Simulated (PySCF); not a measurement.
SMILES s1ccc(c1)-c1ccc[nH]1 (GFN2-xTB optimised geometry):

```
17

C     -0.799    -2.879     0.000
C      0.571    -2.879     0.000
N      0.995    -1.591     0.000
C     -0.081    -0.749     0.000
C      0.046     0.687     0.000
C     -1.072     1.573     0.000
C     -0.717     2.877     0.000
S      0.991     3.086     0.001
C      1.225     1.384     0.000
C     -1.215    -1.538     0.000
H     -1.434    -3.742     0.000
H      1.265    -3.696     0.000
H      1.956    -1.295     0.000
H     -2.092     1.234     0.000
H     -1.350     3.742     0.000
H      2.229     1.009     0.000
H     -2.229    -1.193     0.000
```

Level of theory: PySCF with PBE/def2-SVP.

**Question.** What are the frontier orbital energies and the dipole moment?

**Answer.** HOMO-2 -6.00 eV, HOMO-1 -5.85 eV, HOMO -4.61 eV, LUMO -1.27 eV, LUMO+1 -0.25 eV; dipole moment 1.30 D.

On the same geometry PBE0/def2-SVP (PySCF) gives HOMO-2 -7.18 eV, HOMO-1 -7.00 eV, HOMO -5.56 eV, LUMO -0.51 eV, LUMO+1 0.68 eV; dipole moment 1.24 D.

Meta-Löwdin charges at PBE/def2-SVP: C1 -0.17, C2 -0.09, N3 -0.13, C4 0.04, C5 -0.02, C6 -0.14, C7 -0.24, S8 0.27, C9 -0.28, C10 -0.18, H11 0.11, H12 0.11, H13 0.23, H14 0.12, H15 0.13, H16 0.11, H17 0.11.
